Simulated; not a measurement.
Consider the redistribution: `OB[SiH2][AlH2]` + `CSBO` → `CS[SiH2]BO` + `O[BH][AlH2]`.

Gas-phase electronic energies from the program, PBE0-D4/def2-TZVP geometries. CCSD(T)/CBS is the MP2 limit (def2-TZVPP, def2-QZVPP) plus CCSD(T) − MP2 in def2-TZVPP, frozen cores. DFT in def2-TZVPP. B3LYP here is the variant with VWN-RPA as its local correlation; programs differ in this. One conformer a species, not always the lowest.

```
             level  ΔE (kJ/mol)
         r2SCAN-D4         84.7
          B3LYP-D4         74.4
              PBE0         84.0
SCS-MP2/def2-QZVPP         69.6
```

(1) What does CCSD(T)/CBS give? (An estimate is asked.)

Largest T1 diagnostic among the species: 0.015.

Answers

(1) The program gave: +73.3 kJ/mol. The listed levels differ from it by 11.4, 1.1, 10.7, -3.7 kJ/mol.

In def2-TZVPP, CCSD(T) changes the Hartree–Fock value by +7.7 kJ/mol (the triples alone add +1.6 kJ/mol) and MP2 changes it by +7.1 kJ/mol. The D4 term adds −3.7 kJ/mol with B3LYP and −2.2 kJ/mol with PBE0; it sums over pairs of atoms, weighted by their polarisabilities, and B3LYP, whose exchange is more repulsive, gets the larger term.

CCSD(T)/CBS has its own doubt, a few kJ/mol and more with outer-core shells, so smaller differences from it don't rank the levels.

Wall-clock times of runs on species here (7 to 12 atoms): PBE0-D4/def2-TZVPP single point (4 runs), 0.7 to 4.4 s each on 2 to 4 threads; PBE0-D4/def2-TZVP vibrational analysis (3 runs), 17 s to 1.7 min each on 2 threads. They ran on various AMD EPYC and Arm Neoverse processors. The hosts were shared with other jobs. The program was a development build.
